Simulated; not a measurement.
Reactions of `[F][GeH]([Cl])[I]`.

Isolated molecules relaxed with PBE0-D4/def2-TZVP; ΔE leaves out vibrations. CBS: MP2 limit from def2 TZ/QZ plus the TZ coupled-cluster correction, frozen cores. This one scheme is used for every species, atoms too. Functionals use def2-TZVPP. Open shells (•) are unrestricted, without spin–orbit coupling. Spin–orbit coupling would lower the free atoms: a little for Cl. def2 core potentials past Kr. Bonds to Br, Ge, I are less sure, by a few kJ/mol each and by 10 to 20 or more in all where they break to atoms, as the def2 sets lack core-valence functions. Scalar relativity is left out up to krypton. One conformer a species, not always the lowest.

| reaction | r2SCAN-D4 (kJ/mol) | PBE0-D4 (kJ/mol) | CCSD(T)/CBS(def2) (kJ/mol) |
| --- | --- | --- | --- |
| `[F][GeH]([Cl])[I]` → `FI` + `[Cl][GeH]` | 426 | 418 | 410 |
| `[F][GeH]([Cl])[I]` + H₂ → `[F][GeH2][I]` + HCl | 60 | 54 | 54 |
| `[F][GeH]([Cl])[I]` → Cl• + `[F][GeH][I]`• | 396 | 398 | 414 |
| `[F][GeH]([Cl])[I]` + `ClCC1CO1` → `[F][Ge]([Cl])([Cl])[I]` + `CC1CO1` | -133 | -130 | -129 |
| `[F][GeH]([Cl])[I]` → `[F][Ge][Cl]` + HI | 127 | 126 | 118 |
| `[F][GeH]([Cl])[I]` + `CCCNC` → `C[NH][GeH]([F])[Cl]` + `CCCI` | 35 | 39 | 24 |
| `[F][GeH]([Cl])[I]` + H₂ → `[Cl][GeH2][I]` + H–F | 50 | 34 | 35 |
| `[F][GeH]([Cl])[I]` → `ClI` + `[F][GeH]` | 363 | 354 | 342 |
| `[F][GeH]([Cl])[I]` + CH₄ → `[CH3][GeH]([Cl])[I]` + H–F | 71 | 58 | 53 |
| `[F][GeH]([Cl])[I]` + `BrCBr` → `[F][GeH]([Cl])[Br]` + `BrCI` | -8 | -6 | -11 |

Largest T1 diagnostic: 0.014, for `[F][GeH]`.

Wall-clock times of runs on species here (2 to 16 atoms): PBE0-D4/def2-TZVPP single point (24 runs), 0.05 to 6 s each on 2 to 4 threads; PBE0-D4/def2-TZVP vibrational analysis (23 runs), 0.15 s to 3.2 min each on 2 to 4 threads, plus one NVIDIA H100 GPU for 2 of the runs. They ran on various AMD EPYC, Arm Neoverse and Intel Xeon processors (where recorded). Some hosts and some GPUs were shared, so the times are rough. The program was a development build.
